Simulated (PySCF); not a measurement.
PySCF job for C3H7NOSi, SMILES N#CCCO[SiH3], PBE/def2-TZVP. Coordinates come from a B3LYP-D3(BJ)/def2-SVP optimisation. One conformer was computed; it need not be the lowest.

```python
import numpy as np
from pyscf import gto, scf, dft, lo
from pyscf.data import radii
from pyscf.prop.polarizability import rks as pol

mol = gto.M(
    atom='''
    N    -0.53917522    3.64051815    0.00000000
    C     0.02750146    2.63033295   -0.00000000
    C     0.70574198    1.33581190   -0.00000000
    C    -0.27725480    0.15978638   -0.00000000
    O     0.47608227   -1.02737009    0.00000000
    Si   -0.18121619   -2.56722183    0.00000000
    H     1.35668305    1.26314873   -0.88604484
    H     1.35668305    1.26314874    0.88604483
    H    -0.93031842    0.22353399    0.89115085
    H    -0.93031842    0.22353399   -0.89115085
    H    -1.02693039   -2.77351174    1.21349945
    H    -1.02693039   -2.77351174   -1.21349945
    H     0.96779470   -3.50549010    0.00000000
    ''',
    basis='def2-TZVP',
    charge=0,
    spin=0,
    symmetry=True,
    max_memory=1600,
    verbose=4,
)
mf = dft.RKS(mol, xc='pbe').density_fit(auxbasis='def2-universal-jkfit')
mf.grids.level = 3
mf.conv_tol = 1e-10
mf.max_cycle = 100
mf.kernel()
mf.analyze()

# [left out here: the lines that compute and print the populations, bond orders and multipoles]
```

It prints:

```
PySCF version 2.14.0

[INPUT] verbose = 4
[INPUT] num. atoms = 13
[INPUT] num. electrons = 54
[INPUT] charge = 0
[INPUT] spin (= nelec alpha-beta = 2S) = 0
[INPUT] symmetry True subgroup None
[INPUT] Mole.unit = angstrom
[INPUT] Symbol           X                Y                Z      unit          X                Y                Z       unit  Magmom
[INPUT]  1 N     -0.539175220000   3.640518150000   0.000000000000 AA   -1.018893498952   6.879582255008   0.000000000000 Bohr   0.0
[INPUT]  2 C      0.027501460000   2.630332950000   0.000000000000 AA    0.051970227426   4.970608891919   0.000000000000 Bohr   0.0
[INPUT]  3 C      0.705741980000   1.335811900000   0.000000000000 AA    1.333659056808   2.524318644935   0.000000000000 Bohr   0.0
[INPUT]  4 C     -0.277254800000   0.159786380000   0.000000000000 AA   -0.523935638721   0.301952496636   0.000000000000 Bohr   0.0
[INPUT]  5 O      0.476082270000  -1.027370090000   0.000000000000 AA    0.899665103061  -1.941448098670   0.000000000000 Bohr   0.0
[INPUT]  6 Si    -0.181216190000  -2.567221830000   0.000000000000 AA   -0.342448968437  -4.851346159705   0.000000000000 Bohr   0.0
[INPUT]  7 H      1.356683050000   1.263148730000  -0.886044840000 AA    2.563759402340   2.387005154292  -1.674382081684 Bohr   0.0
[INPUT]  8 H      1.356683050000   1.263148740000   0.886044830000 AA    2.563759402340   2.387005173189   1.674382062787 Bohr   0.0
[INPUT]  9 H     -0.930318420000   0.223533990000   0.891150850000 AA   -1.758047022438   0.422418020631   1.684031042173 Bohr   0.0
[INPUT] 10 H     -0.930318420000   0.223533990000  -0.891150850000 AA   -1.758047022438   0.422418020631  -1.684031042173 Bohr   0.0
[INPUT] 11 H     -1.026930390000  -2.773511740000   1.213499450000 AA   -1.940617186093  -5.241177591866   2.293181612810 Bohr   0.0
[INPUT] 12 H     -1.026930390000  -2.773511740000  -1.213499450000 AA   -1.940617186093  -5.241177591866  -2.293181612810 Bohr   0.0
[INPUT] 13 H      0.967794700000  -3.505490100000   0.000000000000 AA    1.828866927806  -6.624416221374   0.000000000000 Bohr   0.0

nuclear repulsion = 263.009640972687
point group symmetry = Cs
symmetry origin: [-6.99898584e-10 -1.39979682e-09 -3.49949279e-10]
symmetry axis x: [ 1.00000000e+00 -3.75699128e-10 -1.34106067e-09]
symmetry axis y: [-3.75699128e-10 -1.00000000e+00  1.39298071e-11]
symmetry axis z: [1.34106067e-09 1.39298292e-11 1.00000000e+00]
num. orbitals of irrep A' = 153
num. orbitals of irrep A" = 81
number of shells = 96
number of NR pGTOs = 349
number of NR cGTOs = 234
basis = def2-TZVP
ecp = {}


[settings echo left out]
init E= -537.990492723961
HOMO (A") = -0.333989948350268  LUMO (A') = -0.0667326737569255  gap/eV = 7.27244
cycle= 1 E= -537.516466248749  delta_E= 0.474  |g|= 0.854  |ddm|= 2.77
HOMO (A") = -0.116808380909853  LUMO (A') = -0.0202512949591611  gap/eV = 2.62745
cycle= 2 E= -536.734467570655  delta_E= 0.782  |g|= 2.11  |ddm|= 5.48
HOMO (A") = -0.263220495228966  LUMO (A') = -0.0323893281301577  gap/eV = 6.28124
cycle= 3 E= -537.634292719044  delta_E= -0.9  |g|= 0.295  |ddm|= 4.78
HOMO (A") = -0.271418428764053  LUMO (A') = -0.0385546411948198  gap/eV = 6.33655
cycle= 4 E= -537.642329921477  delta_E= -0.00804  |g|= 0.233  |ddm|= 0.263
HOMO (A") = -0.259340710200679  LUMO (A') = -0.0376249860309256  gap/eV = 6.03319
cycle= 5 E= -537.652964615621  delta_E= -0.0106  |g|= 0.0742  |ddm|= 0.226
HOMO (A") = -0.262355876156571  LUMO (A') = -0.038352312737599  gap/eV = 6.09545
cycle= 6 E= -537.654150147001  delta_E= -0.00119  |g|= 0.0115  |ddm|= 0.0904
HOMO (A") = -0.26206115770146  LUMO (A') = -0.0376371779211553  gap/eV = 6.10689
cycle= 7 E= -537.654180389509  delta_E= -3.02e-05  |g|= 0.00332  |ddm|= 0.0109
HOMO (A") = -0.26215402138089  LUMO (A') = -0.0376452893207772  gap/eV = 6.10919
cycle= 8 E= -537.654182825461  delta_E= -2.44e-06  |g|= 0.000737  |ddm|= 0.00325
HOMO (A") = -0.262208080874232  LUMO (A') = -0.0376814881136316  gap/eV = 6.10968
cycle= 9 E= -537.654182955788  delta_E= -1.3e-07  |g|= 0.000146  |ddm|= 0.00111
HOMO (A") = -0.262200552718026  LUMO (A') = -0.0376743238102868  gap/eV = 6.10967
cycle= 10 E= -537.654182960018  delta_E= -4.23e-09  |g|= 6.95e-05  |ddm|= 0.000153
HOMO (A") = -0.262206539085155  LUMO (A') = -0.0376759262083685  gap/eV = 6.10979
cycle= 11 E= -537.654182961023  delta_E= -1e-09  |g|= 2.34e-05  |ddm|= 7.85e-05
HOMO (A") = -0.262205612277465  LUMO (A') = -0.0376761918899035  gap/eV = 6.10976
cycle= 12 E= -537.654182961148  delta_E= -1.25e-10  |g|= 3.83e-06  |ddm|= 2.22e-05
HOMO (A") = -0.262204966645333  LUMO (A') = -0.0376757397317767  gap/eV = 6.10975
cycle= 13 E= -537.654182961152  delta_E= -3.98e-12  |g|= 1.43e-06  |ddm|= 6.86e-06
HOMO (A") = -0.262205170745711  LUMO (A') = -0.0376759518692085  gap/eV = 6.10975
Extra cycle  E= -537.654182961149  delta_E= 3.18e-12  |g|= 3.67e-06  |ddm|= 3.27e-06
converged SCF energy = -537.654182961149
**** SCF Summaries ****
Total Energy =                        -537.654182961148649
[...]
pop of  2 C 3py           0.00462
pop of  2 C 3pz           0.00258
pop of  2 C 4px           0.00077
pop of  2 C 4py           0.00155
pop of  2 C 4pz           0.00056
pop of  2 C 3dxy          0.00151
pop of  2 C 3dyz          0.00014
pop of  2 C 3dz^2         0.00136
pop of  2 C 3dxz          0.00120
pop of  2 C 3dx2-y2       0.00044
pop of  2 C 4dxy          0.00011
pop of  2 C 4dyz          0.00015
pop of  2 C 4dz^2         0.00012
pop of  2 C 4dxz          0.00030
pop of  2 C 4dx2-y2       0.00039
pop of  2 C 4f-3          0.00015
pop of  2 C 4f-2          0.00004
pop of  2 C 4f-1          0.00006
pop of  2 C 4f+0          0.00005
pop of  2 C 4f+1          0.00124
pop of  2 C 4f+2          0.00016
pop of  2 C 4f+3          0.00062
pop of  3 C 1s            1.99986
pop of  3 C 2s            0.99760
pop of  3 C 3s            0.00293
pop of  3 C 4s            0.00079
pop of  3 C 5s            0.00008
pop of  3 C 2px           0.99287
pop of  3 C 2py           0.82355
pop of  3 C 2pz           1.14558
pop of  3 C 3px           0.00461
pop of  3 C 3py           0.00337
pop of  3 C 3pz           0.00356
pop of  3 C 4px           0.00057
pop of  3 C 4py           0.00078
pop of  3 C 4pz           0.00037
pop of  3 C 3dxy          0.00215
pop of  3 C 3dyz          0.00244
pop of  3 C 3dz^2         0.00142
pop of  3 C 3dxz          0.00186
pop of  3 C 3dx2-y2       0.00160
pop of  3 C 4dxy          0.00028
pop of  3 C 4dyz          0.00009
pop of  3 C 4dz^2         0.00008
pop of  3 C 4dxz          0.00023
pop of  3 C 4dx2-y2       0.00029
pop of  3 C 4f-3          0.00009
pop of  3 C 4f-2          0.00003
pop of  3 C 4f-1          0.00011
pop of  3 C 4f+0          0.00004
pop of  3 C 4f+1          0.00113
pop of  3 C 4f+2          0.00007
pop of  3 C 4f+3          0.00045
pop of  4 O 1s            1.99993
pop of  4 O 2s            1.61893
pop of  4 O 3s            0.00301
pop of  4 O 4s            0.00081
pop of  4 O 5s            0.00008
pop of  4 O 2px           1.70391
pop of  4 O 2py           1.37531
pop of  4 O 2pz           1.85593
pop of  4 O 3px           0.00449
pop of  4 O 3py           0.00254
pop of  4 O 3pz           0.00664
pop of  4 O 4px           0.00047
pop of  4 O 4py           0.00075
pop of  4 O 4pz           0.00028
pop of  4 O 3dxy          0.00333
pop of  4 O 3dyz          0.00026
pop of  4 O 3dz^2         0.00216
pop of  4 O 3dxz          0.00156
pop of  4 O 3dx2-y2       0.00165
pop of  4 O 4dxy          0.00032
pop of  4 O 4dyz          0.00014
pop of  4 O 4dz^2         0.00030
pop of  4 O 4dxz          0.00013
pop of  4 O 4dx2-y2       0.00017
pop of  4 O 4f-3          0.00014
pop of  4 O 4f-2          0.00000
pop of  4 O 4f-1          0.00024
pop of  4 O 4f+0          0.00017
pop of  4 O 4f+1          0.00009
pop of  4 O 4f+2          0.00009
pop of  4 O 4f+3          0.00031
pop of  5 Si 1s           1.99998
pop of  5 Si 2s           1.99956
pop of  5 Si 3s           1.05567
pop of  5 Si 4s           0.00536
pop of  5 Si 5s           0.00034
pop of  5 Si 2px          1.99979
pop of  5 Si 2py          1.99978
pop of  5 Si 2pz          1.99979
pop of  5 Si 3px          0.80042
pop of  5 Si 3py          0.51527
pop of  5 Si 3pz          0.85611
pop of  5 Si 4px          0.01126
pop of  5 Si 4py          0.00980
pop of  5 Si 4pz          0.01053
pop of  5 Si 5px          0.00078
pop of  5 Si 5py          0.00145
pop of  5 Si 5pz          0.00051
pop of  5 Si 6px          0.00009
pop of  5 Si 6py          0.00016
pop of  5 Si 6pz          0.00007
pop of  5 Si 3dxy         0.00988
pop of  5 Si 3dyz         0.01167
pop of  5 Si 3dz^2        0.00464
pop of  5 Si 3dxz         0.00952
pop of  5 Si 3dx2-y2      0.00673
pop of  5 Si 4dxy         0.00262
pop of  5 Si 4dyz         0.00075
pop of  5 Si 4dz^2        0.00168
pop of  5 Si 4dxz         0.00219
pop of  5 Si 4dx2-y2      0.00127
pop of  5 Si 4f-3         0.00049
pop of  5 Si 4f-2         0.00030
pop of  5 Si 4f-1         0.00025
pop of  5 Si 4f+0         0.00009
pop of  5 Si 4f+1         0.00108
pop of  5 Si 4f+2         0.00009
pop of  5 Si 4f+3         0.00040
pop of  6 H 1s            0.83467
pop of  6 H 2s            0.00538
pop of  6 H 3s            0.00298
pop of  6 H 2px           0.00029
pop of  6 H 2py           0.00011
pop of  6 H 2pz           0.00037
pop of  7 H 1s            0.83467
pop of  7 H 2s            0.00538
pop of  7 H 3s            0.00298
pop of  7 H 2px           0.00029
pop of  7 H 2py           0.00011
pop of  7 H 2pz           0.00037
pop of  8 H 1s            0.88306
pop of  8 H 2s            0.00433
pop of  8 H 3s            0.00289
pop of  8 H 2px           0.00033
pop of  8 H 2py           0.00024
pop of  8 H 2pz           0.00056
pop of  9 H 1s            0.88306
pop of  9 H 2s            0.00433
pop of  9 H 3s            0.00289
pop of  9 H 2px           0.00033
pop of  9 H 2py           0.00024
pop of  9 H 2pz           0.00056
pop of  10 H 1s           1.09409
pop of  10 H 2s           0.00364
pop of  10 H 3s           0.00117
pop of  10 H 2px          0.00122
pop of  10 H 2py          0.00019
pop of  10 H 2pz          0.00277
pop of  11 H 1s           1.09409
pop of  11 H 2s           0.00364
pop of  11 H 3s           0.00117
pop of  11 H 2px          0.00122
pop of  11 H 2py          0.00019
pop of  11 H 2pz          0.00277
pop of  12 H 1s           1.06945
pop of  12 H 2s           0.00390
pop of  12 H 3s           0.00052
pop of  12 H 2px          0.00252
pop of  12 H 2py          0.00145
pop of  12 H 2pz          0.00002
 [note: PySCF takes these on meta-Lowdin orbitals]
 ** Mulliken atomic charges  **
charge of    0N =     -0.21710
charge of    1C =      0.09539
charge of    2C =     -0.23043
charge of    3C =      0.01111
charge of    4O =     -0.58413
charge of    5Si =      0.67963
charge of    6H =      0.15619
charge of    7H =      0.15619
charge of    8H =      0.10859
charge of    9H =      0.10859
charge of   10H =     -0.10308
charge of   11H =     -0.10308
charge of   12H =     -0.07786
Dipole moment(X, Y, Z, Debye):  0.92802, -3.34732, -0.00000
Mulliken charges [ 0.0534 -0.311  -0.0513 -0.0771 -0.2953  0.2583  0.1409  0.1409  0.1118
  0.1118 -0.0326 -0.0326 -0.017 ] spin [0. 0. 0. 0. 0. 0. 0. 0. 0. 0. 0. 0. 0.]
lowdin charges [ 0.0661 -0.2095 -0.2434 -0.3334  0.0817  0.1577  0.1686  0.1686  0.1306
  0.1306 -0.0419 -0.0419 -0.0338] spin [0. 0. 0. 0. 0. 0. 0. 0. 0. 0. 0. 0. 0.]
meta_lowdin charges [-0.2171  0.0954 -0.2304  0.0111 -0.5841  0.6796  0.1562  0.1562  0.1086
  0.1086 -0.1031 -0.1031 -0.0779] spin [0. 0. 0. 0. 0. 0. 0. 0. 0. 0. 0. 0. 0.]
IAO charges [-0.2402  0.1313 -0.306  -0.046  -0.6162  0.8101  0.1881  0.1881  0.1367
  0.1367 -0.1367 -0.1367 -0.1091] spin [0. 0. 0. 0. 0. 0. 0. 0. 0. 0. 0. 0. 0.]
bond order N1-C2: Mayer 3.125, Wiberg (Lowdin) 3.329
bond order N1-C3: Mayer 0.022, Wiberg (Lowdin) 0.240
bond order C2-C3: Mayer 0.982, Wiberg (Lowdin) 1.311
bond order C2-C4: Mayer 0.025, Wiberg (Lowdin) 0.176
bond order C3-C4: Mayer 0.992, Wiberg (Lowdin) 1.202
bond order C3-O5: Mayer -0.039, Wiberg (Lowdin) 0.130
bond order C4-O5: Mayer 1.014, Wiberg (Lowdin) 1.507
bond order C4-Si6: Mayer 0.050, Wiberg (Lowdin) 0.205
bond order O5-Si6: Mayer 1.156, Wiberg (Lowdin) 1.554
bond order C3-H7: Mayer 0.921, Wiberg (Lowdin) 0.809
bond order C3-H8: Mayer 0.921, Wiberg (Lowdin) 0.809
bond order C4-H9: Mayer 0.945, Wiberg (Lowdin) 0.868
bond order C4-H10: Mayer 0.945, Wiberg (Lowdin) 0.868
bond order Si6-H11: Mayer 0.930, Wiberg (Lowdin) 0.963
bond order Si6-H12: Mayer 0.930, Wiberg (Lowdin) 0.963
bond order Si6-H13: Mayer 0.948, Wiberg (Lowdin) 0.967
dipole / D [ 0.928  -3.3473 -0.    ] traceless quadrupole (Buckingham) / D A [[  7.3808   8.5202  -0.    ]
 [  8.5202 -16.1325  -0.    ]
 [ -0.      -0.       8.7516]]
ESP charges [-0.4552  0.3563 -0.3424  0.2809 -0.3507  0.2721  0.157   0.157   0.0267
  0.0267 -0.0535 -0.0535 -0.0211]
Isotropic polarizability 71.358642233
Polarizability anisotropy 33.159888719
 [note: both in bohr^3. PySCF forms this anisotropy from the diagonal elements alone (62.588, 93.318, 58.170); in these axes the tensor also has xy = -6.015, so the full, rotation-invariant anisotropy is larger]
```

Self-consistency was reached.
